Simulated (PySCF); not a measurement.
CH8BNS, closed shell: at the end structure of a reaction step.

run.py

```python
import json, numpy as np
from pyscf import gto, scf, dft, mp, cc
EV, BOHR = 27.211386245988, 0.529177210903
mol = gto.M(atom="""
B -1.195803 -0.214731 -0.914236
S 0.032776 -1.200006 2.675663
H -0.769777 -1.317748 -1.110266
H -2.365571 0.034133 -0.947649
H -0.478047 -0.328355 1.789910
N -0.303669 0.802920 -0.624184
C 1.137366 0.703674 -0.555587
H 0.029481 -2.187741 1.767584
H -0.656510 1.734749 -0.466264
H 1.431115 -0.328274 -0.745455
H 1.616159 1.343196 -1.303064
H 1.513358 0.987388 0.431485
""", basis="6-31g", charge=0, spin=0, max_memory=8670, verbose=0)
def mean_field(mol, dm=None):
    mf = dft.RKS(mol, xc="b3lypg").density_fit()
    mf.conv_tol = 1e-9; mf.grids.level = 4
    mf.kernel(dm0=dm)
    if not mf.converged: mf = mf.newton().run(mf.mo_coeff, mf.mo_occ)
    assert mf.converged
    return mf
def d4(mol):
    from pyscf.dispersion.dftd4 import DFTD4Dispersion
    real = gto.M(atom=[(mol.atom_pure_symbol(i), mol.atom_coord(i)) for i in range(12)], unit='B', charge=mol.charge, spin=None, basis='def2-svp', verbose=0)
    r = DFTD4Dispersion(real, xc="b3lyp", atm=True).get_dispersion(grad=True); return r["energy"], r["gradient"]
def energy_and_gradient(mol, dm=None):
    mf = mean_field(mol, dm); e, g = d4(mol)
    return mf, (mf.e_tot + e) * EV, (mf.nuc_grad_method().kernel()[:12] + g) * EV / BOHR
out = {}
mf = mean_field(mol); e = d4(mol)[0]
out.update(energy=(mf.e_tot + e) * EV, converged=True, dispersion=e * EV)
out['s2'] = mf.spin_square()[0]; out['nelec'] = mol.nelec
print(f"Total energy {out['energy']:.6f} eV, <S^2> {out['s2']:.4f}")
json.dump(out, open("out.json", "w"), default=float)
```

Command:

```bash
OMP_NUM_THREADS=4 python run.py
```

It printed (PySCF 2.14):

```
Total energy -14168.521996 eV, <S^2> 0.0000
```

Hardware: 4 CPU threads of an Arm Neoverse V2, shared host. Wall time about 3 s.
